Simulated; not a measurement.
The radium ion Ra3+, 85 electrons, occupied as [Hg] 6p5. Method: non-relativistic Kohn-Sham, LB94 model potential, spin-polarised, spherical densities, point nucleus; open shells are filled with parallel spins first (spin-orbit coupling, left out, can overturn this in heavy ions); relativity is left out, which matters for an element this heavy; computed with a radial shooting solver on a logarithmic mesh with Libxc functionals.

Unscreened Slater integrals over Kohn-Sham orbitals (cm^-1). They are taken over the spin-up orbitals.

\begin{tabular}{lr}
integral & value \\ \hline
F0(6p,6p) & 96418 \\
F2(6p,6p) & 52885 \\
F0(6p,6s) & 101650 \\
G1(6p,6s) & 69402 \\
F0(6p,5d) & 117980 \\
F2(6p,5d) & 38054 \\
G1(6p,5d) & 10578 \\
G3(6p,5d) & 10366 \\
F0(6s,6s) & 108190 \\
F0(6s,5d) & 130010 \\
G2(6s,5d) & 15763 \\
F0(5d,5d) & 201750 \\
F2(5d,5d) & 107290 \\
F4(5d,5d) & 72950 \\
\end{tabular}

Derived for the open shells (J is the average intra-shell exchange parameter used in DFT+U). 6p: J = F2/5 = 10580 cm^-1.

Timing: the calculation behind this needed 0.42 s of wall time on one thread (processor not recorded).
